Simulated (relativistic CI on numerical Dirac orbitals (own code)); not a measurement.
## One change at a time: Sg36+

Base calculation: Dirac-Coulomb-Breit CI, orbitals from a KLI potential per configuration, QED by a radiative potential, unscaled Slater integrals.

CI space (outside the closed core [Kr] 4d10 4f14): 5s²5p⁶5d², 5s²5p⁶5d5f, 5s²5p⁵5d³, 5s²5p⁶5d5g, 5s²5p⁶5d6s, 5s²5p⁵5d²5f, 5s5p⁶5d³, 5s²5p⁶5f6s, 5s²5p⁶5d6p, 5s²5p⁵5d²5g, 5s5p⁶5d²5f, 5s²5p⁶5f5g, 5s²5p⁶6s6p, 5s²5p⁶5d6d, 5s²5p⁵5d²6s, 5s5p⁶5d²5g, 5s²5p⁶5g6p, 5s²5p⁶5d6f, 5s²5p⁵5d²6p, 5s²5p⁶5d7s, 5s²5p⁶5f², 5s²5p⁵5f³, 5s²5p⁶5g², 5s²5p⁵5f5g², 5s²5p⁶6s², 5s²5p⁵5f6s², 5p⁶5d⁴, 5p⁵5d⁵, 5p⁵5d⁴5f, 5s²5p⁶5f6p, 5s²5p⁵5f²6p, 5s²5p⁶5g6s, 5s²5p⁵5f5g6s, 5s²5p⁶6p², 5s²5p⁵5f6p². Double excitations out of closed p, d and f shells are left out; levels of such configurations are missing from the list, as are those of other unlisted configurations, and high levels can miss mixing partners. These lack a partner that the ground configuration has and come out too high: 5s²5p⁵5d²5g, 5s5p⁶5d²5f, 5s²5p⁵5d²6s, 5s5p⁶5d²5g, 5s²5p⁵5d²6p.

Variants: (1) Breit term removed; (2) one mean potential for all configurations. Shifts of the energy above 5s²5p⁶5d² ³F2, in cm⁻¹, for the lowest level and the first level of each name with at least 55 % of one term (blank where a level changes its place among those of its configuration and J or its character, or is not in the variant):

```tsv
Level	Base	Δ(1)	Δ(2)
5s²5p⁶5d² ³F2	0	0	0
5s²5p⁶5d² ³P0	55151	-145	-9
5s²5p⁶5d² ³F3	225505	+3509	-22
5s²5p⁶5d² ³P1	258411	+3290	-24
5s²5p⁶5d² ¹G4	259668	+3781	-24
5s²5p⁶5d² ³F4	470908	+7066	-46
5s²5p⁶5d² ¹S0	550783	+6627	-56
5s²5p⁵5d³ ³P°1	1657275	+9419	-1249
5s²5p⁵5d³ ³I°7	1663094	+10379	-1251
5s²5p⁶5d5f ³H°4	1703301	+6571	-1243
```

At this charge energies of transitions that change n are usually good to better than 1 %, and those within a shell (Δn = 0) to a few per cent. Terms inside the open d or f shell come out 10 to 20 % too wide with unscaled integrals.

Ionisation energy from the two ground configurations alone: base 1223.57 eV; Breit term removed 1224.64 eV. The NIST ASD value (theoretical) is 1223 eV.

LS names give the leading component of a level, which can be under half, so a name can repeat, a term be missing and a line seem to break the LS rules.

Cost: 3 timed runs behind this needed 11 to 14 s of wall time each, on one thread of Intel Xeon Platinum 8259CL (Skylake/Cascade Lake). The hosts were shared, so the times are rough.
